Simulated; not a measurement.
Reactions of CH3BOSe, SMILES `[SeH]C1BO1`.

Computed with an electronic-structure code on PBE0-D4/def2-TZVP structures; ΔE is electronic, products minus reactants. CCSD(T)/CBS adds triple-zeta CCSD(T) − MP2 to the extrapolated MP2 energy (def2 sets, frozen cores). This one scheme is used for every species. Functionals use def2-TZVPP. For Se outer-core shells are correlated without core-valence functions, which leaves a few kJ/mol of doubt a bond. Scalar relativity is left out up to krypton. Each species was taken in one conformer, which may not be the lowest.

| reaction | PBE0-D4 (eV) |
| --- | --- |
| `[SeH]C1BO1` + propane → `CC[SeH]` + `CC1BO1` | -0.06 |
| `[SeH]C1BO1` + H₂ → H₂Se + `B1CO1` | -0.59 |
| `[SeH]C1BO1` + `[F][AlH][F]` → `[F][Al]([F])[SeH]` + `B1CO1` | -1.57 |
| `[SeH]C1BO1` + `CS[SiH3]` → `CS[SiH2][SeH]` + `B1CO1` | -1.11 |
| `[SeH]C1BO1` → `B[Se]C=O` | -0.35 |

**Question.** Give the CCSD(T)/CBS values in the same order. (Estimate.)

**Answer.** The program gave: -0.07, -0.58, -1.58, -1.10, -0.37 eV.

Largest T1 diagnostic: 0.016, for `B1CO1`.

Wall times of runs on species here: PBE0-D4/def2-TZVP vibrational analysis (11 runs), 0.15 s to 2.3 min each. They ran on 2 to 4 threads of various AMD EPYC and Arm Neoverse processors (where recorded). Some shared hosts; development build.
